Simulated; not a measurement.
Born–Oppenheimer molecular dynamics of F2GeH2 (5 atoms, charge 0, multiplicity 1). It starts at the highest image of a converged band. Of that band: Neighbouring images differ by up to 1.7 eV, so the band resolves the path poorly. A vibrational analysis at the climbing image gives one clearly imaginary mode, 1302i cm⁻¹: a first-order saddle point.

These are results of RKS B3LYP-D4/def2-SVP, not measurements.

```json
{
  "ensemble": "NVE (velocity Verlet)",
  "time step": "0.5 fs",
  "steps asked": "200",
  "starting velocities drawn for": "100 K",
  "seed": "11307"
}
```

Frames 5 fs apart, positions in Å, forces in eV/Å.

Velocities at 10.0 fs (Å/ps):

```
Ge -0.09 0.29 0.05
F -0.17 -0.64 -0.44
H 16.11 -1.76 7.54
F -0.27 -0.40 -0.55
H -1.63 0.43 7.41
```

```xyz
5
Properties=species:S:1:pos:R:3:forces:R:3 time_fs=10.0 energy_less_start_eV=0.018 T=55
Ge 0.240 -0.086 -0.338 0.08 -0.39 0.18
F 0.936 0.008 1.532 0.28 0.07 -0.07
H 1.691 0.028 0.467 -0.32 0.01 0.09
F -0.760 1.327 -0.469 -0.11 0.33 -0.05
H -0.850 -1.194 -0.172 0.06 -0.03 -0.15
5
Properties=species:S:1:pos:R:3:forces:R:3 time_fs=15.0 energy_less_start_eV=0.016 T=60
Ge 0.240 -0.085 -0.338 0.14 -0.44 -0.19
F 0.938 0.006 1.529 0.60 0.10 -0.03
H 1.707 0.020 0.519 -0.62 0.01 0.34
F -0.762 1.328 -0.472 -0.14 0.35 -0.01
H -0.850 -1.194 -0.153 0.02 -0.02 -0.11
5
Properties=species:S:1:pos:R:3:forces:R:3 time_fs=20.0 energy_less_start_eV=-0.132 T=440
Ge 0.240 -0.086 -0.338 -0.79 -0.48 -2.24
F 0.948 0.004 1.527 0.74 0.12 0.96
H 1.602 0.017 0.668 0.48 0.11 1.06
F -0.766 1.332 -0.475 -0.25 0.29 0.13
H -0.848 -1.199 -0.157 -0.19 -0.03 0.09
5
Properties=species:S:1:pos:R:3:forces:R:3 time_fs=25.0 energy_less_start_eV=-0.417 T=1171
Ge 0.238 -0.088 -0.346 -0.55 -0.58 -2.82
F 0.961 0.004 1.542 -0.74 0.07 2.69
H 1.681 0.040 0.949 1.68 0.14 -0.41
F -0.773 1.340 -0.476 -0.29 0.21 0.28
H -0.886 -1.206 -0.139 -0.10 0.17 0.25
5
Properties=species:S:1:pos:R:3:forces:R:3 time_fs=30.0 energy_less_start_eV=-0.594 T=1631
Ge 0.234 -0.092 -0.362 -0.28 -0.47 -1.88
F 0.977 0.006 1.583 2.85 0.32 0.44
H 1.930 0.080 1.245 -2.64 -0.18 0.93
F -0.784 1.351 -0.474 -0.07 0.05 0.30
H -0.944 -1.176 -0.065 0.15 0.28 0.21
5
Properties=species:S:1:pos:R:3:forces:R:3 time_fs=35.0 energy_less_start_eV=-0.842 T=2262
Ge 0.229 -0.098 -0.385 -0.32 -0.06 -1.42
F 1.008 0.010 1.635 0.20 0.09 1.11
H 1.939 0.113 1.693 -0.19 0.02 -0.17
F -0.795 1.363 -0.469 0.19 -0.11 0.26
H -0.972 -1.087 0.061 0.12 0.06 0.22
5
Properties=species:S:1:pos:R:3:forces:R:3 time_fs=40.0 energy_less_start_eV=-0.891 T=2387
Ge 0.223 -0.104 -0.413 -0.61 0.29 -0.67
F 1.043 0.015 1.704 -0.02 0.03 0.70
H 1.905 0.143 2.037 -0.02 0.05 -0.21
F -0.804 1.372 -0.459 0.46 -0.27 0.11
H -0.969 -0.982 0.236 0.18 -0.11 0.07
5
Properties=species:S:1:pos:R:3:forces:R:3 time_fs=45.0 energy_less_start_eV=-0.750 T=2034
Ge 0.214 -0.109 -0.443 -0.91 0.42 0.08
F 1.078 0.020 1.779 2.33 0.53 2.22
H 1.847 0.193 2.394 -2.32 -0.46 -2.04
F -0.807 1.379 -0.449 0.59 -0.36 -0.05
H -0.922 -0.900 0.424 0.31 -0.13 -0.21
5
Properties=species:S:1:pos:R:3:forces:R:3 time_fs=50.0 energy_less_start_eV=-0.701 T=1915
Ge 0.203 -0.112 -0.473 -0.79 0.49 0.35
F 1.121 0.028 1.867 -2.79 -1.03 -3.53
H 1.637 0.214 2.534 2.90 1.12 3.61
F -0.803 1.381 -0.439 0.53 -0.38 -0.12
H -0.807 -0.849 0.566 0.15 -0.19 -0.31
5
Properties=species:S:1:pos:R:3:forces:R:3 time_fs=55.0 energy_less_start_eV=-0.667 T=1824
Ge 0.190 -0.114 -0.501 -0.24 0.43 0.24
F 1.159 0.033 1.949 1.53 0.93 3.09
H 1.564 0.304 2.832 -1.38 -0.85 -3.10
F -0.793 1.379 -0.430 0.29 -0.26 -0.08
H -0.661 -0.846 0.639 -0.19 -0.25 -0.15
5
Properties=species:S:1:pos:R:3:forces:R:3 time_fs=60.0 energy_less_start_eV=-0.797 T=2146
Ge 0.175 -0.115 -0.529 0.14 0.02 0.19
F 1.205 0.042 2.043 -0.04 -0.43 -1.23
H 1.362 0.347 2.882 0.19 0.52 1.18
F -0.779 1.373 -0.422 -0.02 -0.04 0.05
H -0.554 -0.897 0.671 -0.27 -0.08 -0.19
5
Properties=species:S:1:pos:R:3:forces:R:3 time_fs=65.0 energy_less_start_eV=-0.798 T=2148
Ge 0.161 -0.115 -0.556 0.44 -0.47 0.20
F 1.251 0.050 2.134 0.14 0.24 0.44
H 1.210 0.422 2.993 -0.05 -0.17 -0.56
F -0.765 1.366 -0.414 -0.30 0.25 0.18
H -0.509 -0.965 0.658 -0.23 0.15 -0.25
```

Of the whole run (100 fs, mean temperature of the second half 1891 K): The conserved energy stayed within 0.82 meV per atom of its start (net change 0.2 meV per atom), so the integration is sound. The system heated up, since it started high on the potential surface and ran downhill. A run of 0.1 ps of so small a system gives no equilibrium averages. The orbitals stay closed-shell, which can raise the energy where a bond breaks towards radicals; this wasn't checked here.

The run took 3.7 min on 2 threads of Arm Neoverse V1 (shared host), peak memory 0.13 GiB.
